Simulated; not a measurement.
Intended: OZn (SMILES [O]=[Zn]), singlet, geometry from GFN2-xTB (such geometries of metal compounds can be far from the true shape), HF/3-21G run with an electronic-structure code.

Here is a job for the program.
Input:
```yaml
crystal:
  periodic: [false, false, false]
  atoms:
    - {symbol: Zn, position_ang: [-0.00000000, -0.00000000, -0.33822725]}
    - {symbol: O, position_ang: [0.00000000, 0.00000000, 1.26835217]}
basis:
  gaussian:
    orbitals: 3-21G.json
hamiltonian:
  xc: hf
scf: {max_iter: 200}
```
The basis file holds 3-21G in the JSON format of the Basis Set Exchange.

The log (banner, timings and long lists left out):

```
Error: invalid value for `basis.gaussian`: such a run doesn't read scf.max_iter; remove what it names
```

Question: What went wrong, and how is it mended?

Answer: A plane-wave key was typed in a Gaussian-basis run. The program stops before any SCF cycle: `Error: invalid value for 'basis.gaussian': such a run doesn't read scf.max_iter; remove what it names`. Mend: drop it.
```diff
   xc: hf
-scf: {max_iter: 200}
```
The mended run converges to -1843.46328 Eh.
